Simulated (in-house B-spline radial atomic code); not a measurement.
Ionisation energies with and without relativity, with size and susceptibility from the Dirac run. Dirac energy differences include first-order Breit, QED and recoil terms. NIST's values go from ground level to ground level; the uncertainty of those that are theory runs from under 0.1 % in few-electron ions to several per cent in heavy many-electron ones. Computed with a radial B-spline atomic code at the basis-set limit: non-relativistic Hartree-Fock and Dirac-Hartree-Fock, averages of the configuration (point nuclei without relativity, finite nuclei with it).

| ion | configuration | configuration after | ionisation non-relativistic (eV) | ionisation Dirac Breit and QED (eV) | tabulated value (eV) | tabulated kind | radius at density 0.001 (bohr) | diamagnetic susceptibility (10⁻⁶ cm³/mol) |
| --- | --- | --- | --- | --- | --- | --- | --- | --- |
| Cs3+ | [Kr] 4d10 5s2 5p4 | [Kr] 4d10 5s2 5p3 | 43.91 | 44.23 | 43 | tabulated theory | 3.624 | -29.937 |
| Ba3+ | [Kr] 4d10 5s2 5p5 | [Kr] 4d10 5s2 5p4 | 46.69 | 47.04 | 47 | semi-empirical | 3.572 | -30.548 |
| La3+ | [Kr] 4d10 5s2 5p6 | [Kr] 4d10 5s2 5p5 | 49.51 | 49.91 | 49.95 | semi-empirical | 3.513 | -30.961 |
| Ce3+ | [Xe] 4f1 | [Kr] 4d10 5s2 5p6 | 38.79 | 34.98 | 36.906 | semi-empirical | 3.469 | -30.53 |
| Pr3+ | [Xe] 4f2 | [Xe] 4f1 | ? | ? | ? | semi-empirical | ? | ? |
| Nd3+ | [Xe] 4f3 | [Xe] 4f2 | 41.03 | 36.95 | 40.6 | semi-empirical | 3.386 | -29.613 |
| Pm3+ | [Xe] 4f4 | [Xe] 4f3 | 42.00 | 37.77 | 41.17 | semi-empirical | 3.347 | -29.15 |
| Sm3+ | [Xe] 4f5 | [Xe] 4f4 | ? | ? | ? | semi-empirical | ? | ? |
| Eu3+ | [Xe] 4f6 | [Xe] 4f5 | 43.70 | 39.12 | 42.94 | semi-empirical | 3.275 | -28.241 |
| Gd3+ | [Xe] 4f7 | [Xe] 4f6 | 44.45 | 39.68 | 44.44 | semi-empirical | 3.241 | -27.799 |
| Tb3+ | [Xe] 4f8 | [Xe] 4f7 | 45.13 | 40.17 | 39.33 | semi-empirical | 3.208 | -27.368 |
| Dy3+ | [Xe] 4f9 | [Xe] 4f8 | 45.76 | 40.59 | 41.23 | semi-empirical | 3.177 | -26.947 |
| Ho3+ | [Xe] 4f10 | [Xe] 4f9 | 46.33 | 40.96 | 42.52 | semi-empirical | 3.147 | -26.537 |
| Er3+ | [Xe] 4f11 | [Xe] 4f10 | 46.86 | 41.27 | 42.42 | semi-empirical | 3.118 | -26.137 |
| Tm3+ | [Xe] 4f12 | [Xe] 4f11 | 47.34 | 41.53 | 42.41 | semi-empirical | 3.09 | -25.749 |
| Yb3+ | [Xe] 4f13 | [Xe] 4f12 | 47.78 | 41.74 | 43.61 | semi-empirical | 3.063 | -25.371 |
| Lu3+ | [Xe] 4f14 | [Xe] 4f13 | 48.18 | 41.91 | 45.249 | semi-empirical | 3.037 | -25.004 |
| Hf3+ | [Xe] 4f14 5d1 | [Xe] 4f14 | 32.98 | 31.97 | 33.37 | semi-empirical | 3.282 | -26.502 |
| Ta3+ | [Xe] 4f14 5d2 | [Xe] 4f14 5d1 | 35.07 | 33.99 | 35 | tabulated theory | 3.386 | -27.567 |
| W3+ | [Xe] 4f14 5d3 | [Xe] 4f14 5d2 | ? | ? | ? | semi-empirical | ? | ? |
| Re3+ | [Xe] 4f14 5d4 | [Xe] 4f14 5d3 | 39.22 | 38.02 | 39.1 | tabulated theory | 3.407 | -28.841 |
| Os3+ | [Xe] 4f14 5d5 | [Xe] 4f14 5d4 | 41.29 | 40.04 | 41 | tabulated theory | 3.381 | -29.189 |
| Ir3+ | [Xe] 4f14 5d6 | [Xe] 4f14 5d5 | 43.37 | 42.05 | 40 | tabulated theory | 3.345 | -29.404 |
| Pt3+ | [Xe] 4f14 5d7 | [Xe] 4f14 5d6 | 45.46 | 44.08 | 43 | tabulated theory | 3.304 | -29.516 |
| Au3+ | [Xe] 4f14 5d8 | [Xe] 4f14 5d7 | 47.55 | 46.11 | 45 | tabulated theory | 3.26 | -29.548 |
| Hg3+ | [Xe] 4f14 5d9 | [Xe] 4f14 5d8 | 49.65 | 48.15 | 48.55 | measured | 3.215 | -29.517 |
| Tl3+ | [Xe] 4f14 5d10 | [Xe] 4f14 5d9 | 51.77 | 50.20 | 51.14 | measured | 3.17 | -29.436 |
| Pb3+ | [Xe] 4f14 5d10 6s1 | [Xe] 4f14 5d10 | 35.88 | 40.51 | 42.33256 | measured | 3.402 | -31.236 |
| Bi3+ | [Xe] 4f14 5d10 6s2 | [Xe] 4f14 5d10 6s1 | 37.78 | 42.56 | 45.37 | measured | 3.501 | -32.711 |
| Po3+ | [Xe] 4f14 5d10 6s2 6p1 | [Xe] 4f14 5d10 6s2 | 33.46 | 34.32 | 36 | tabulated theory | 3.715 | -35.267 |
| At3+ | [Xe] 4f14 5d10 6s2 6p2 | [Xe] 4f14 5d10 6s2 6p1 | 35.74 | 36.67 | 39.65 | semi-empirical | 3.791 | -37.221 |
| Rn3+ | [Xe] 4f14 5d10 6s2 6p3 | [Xe] 4f14 5d10 6s2 6p2 | 38.03 | 39.04 | 36.9 | tabulated theory | 3.802 | -38.722 |

Problem. Fill in the row of Pr3+.

Solution. ionisation non-relativistic (eV): 39.97; ionisation Dirac Breit and QED (eV): 36.03; tabulated value (eV): 38.981; radius at density 0.001 (bohr): 3.426; diamagnetic susceptibility (10⁻⁶ cm³/mol): -30.076.

Problem. Fill in the row of Sm3+.

Solution. ionisation non-relativistic (eV): 42.89; ionisation Dirac Breit and QED (eV): 38.48; tabulated value (eV): 41.64; radius at density 0.001 (bohr): 3.31; diamagnetic susceptibility (10⁻⁶ cm³/mol): -28.692.

Problem. Fill in the row of W3+.

Solution. ionisation non-relativistic (eV): 37.14; ionisation Dirac Breit and QED (eV): 36.00; tabulated value (eV): 38.2; radius at density 0.001 (bohr): 3.415; diamagnetic susceptibility (10⁻⁶ cm³/mol): -28.32.

Timing: 128 timed runs behind this needed 0.06 to 2.8 s of wall time each (median 0.64 s), on one thread (processor not recorded).
